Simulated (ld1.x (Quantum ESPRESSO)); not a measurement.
## Wu–Cohen PAW dataset for Md, scalar-relativistic all-electron reference.

mendelevium (Md), PAW, made with ld1.x (Quantum ESPRESSO) 7.5 (Wu–Cohen, scalar-relativistic). Core [Xe] 4f14, reference 5d10 5f13 6s2 6p6 6d0 7s2 7p0. Waves: 6s (bound): rcut 2.05, rcutus 2.30 bohr; 7s (bound): rcut 2.05, rcutus 2.30 bohr; 6p (bound): rcut 2.10, rcutus 2.55 bohr; 7p (bound, empty): rcut 2.10, rcutus 2.55 bohr; 5d (bound): rcut 1.00, rcutus 1.25 bohr; 6d (bound, empty): rcut 1.00, rcutus 1.25 bohr; 5f (bound): rcut 0.65, rcutus 0.85 bohr; 5f channel at 1.4 Ry: rcut 0.65, rcutus 0.85 bohr. Local part: all-electron potential smoothed inside 2.35 bohr (lloc = -1). Core correction: Bessel-smoothed model core inside 0.70 bohr. Augmentation charge: BESSEL, radius 0.55 bohr.

All-electron outer shells of the reference configuration (Wu–Cohen, scalar-relativistic, ld1.x):

```csv
shell,level (eV),outermost node (bohr),outermost maximum (bohr)
5s,-455.40,0.32,0.53
5p,-292.18,0.35,0.60
5d,-141.48,0.37,0.67
6s,-62.06,0.65,1.12
6p,-25.30,0.75,1.38
5f,-5.39,0.36,0.81
7s,-4.11,1.47,3.15
7p,-0.75,1.97,4.88
6d,-0.37,0.89,2.45
```

(1) Is the overlap operator S = 1 + Σ q|β⟩⟨β| positive definite (Bessel basis up to 400 Ry)?

## Answers

(1) No: its lowest eigenvalue is -1.369, in the p channel, so the generalised eigenproblem breaks down once the basis is large enough.

Its largest configuration-test error is -11 meV (5d10 5f13 6s2 6p6 6d0 7s1 7p0). Test run stopped at test 2 of 7 (negative norm?).

The ghost test of this file was not conclusive. Its overlap operator is not positive definite in a basis up to 400 Ry (lowest eigenvalue s -0.02, p -1.37), so the file is unfit for use: the generalised eigenproblem breaks down once the basis is large enough, and its test numbers describe a broken file.

Time and hardware: the calculation behind this took 2.8 s on one thread (processor not recorded).
